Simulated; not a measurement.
Correlation energies from several functionals, in hartree. Species: Bh [Rn] 5f14 6d5 7s2; Ne [Ne]; Xe [Xe]; Ne [Ne]. Method: non-relativistic Kohn-Sham, LDA (Slater exchange, Perdew-Wang correlation), spin-polarised, spherical densities, point nucleus; computed with a radial shooting solver on a logarithmic mesh with Libxc functionals. Every spin shell is full or empty, so the densities are truly spherical. Functionals are evaluated on that one density, not self-consistently.

| functional | Bh | Ne | Xe | Ne |
|---|---|---|---|---|
| PW92 | -11.543 | -0.73980 | -5.1782 | -0.73980 |
| VWN5 | -11.588 | -0.74337 | -5.2002 | -0.74337 |
| Wigner | -5.7136 | -0.51476 | -2.8817 | -0.51476 |
| Chachiyo | -11.425 | -0.72426 | -5.1109 | -0.72426 |
| PBE | -6.9781 | -0.34648 | -2.9155 | -0.34648 |
| LYP | -5.9088 | -0.38293 | -2.7462 | -0.38293 |
| PW91 | -7.4595 | -0.37790 | -3.1463 | -0.37790 |
| OP (B88) | -5.8198 | -0.37722 | -2.6667 | -0.37722 |
| TPSS | -6.9718 | -0.34985 | -2.9174 | -0.34985 |
| revTPSS | -7.0220 | -0.36075 | -2.9530 | -0.36075 |
| r2SCAN | -7.0552 | -0.34623 | -2.9265 | -0.34623 |
| B95 | -8.7285 | -0.38729 | -3.5537 | -0.38729 |
| Tao-Mo | -6.8538 | -0.31066 | -2.8172 | -0.31066 |

Run times: 4 timed runs behind this needed 0.11 to 0.39 s of wall time each, on one thread (processor not recorded).
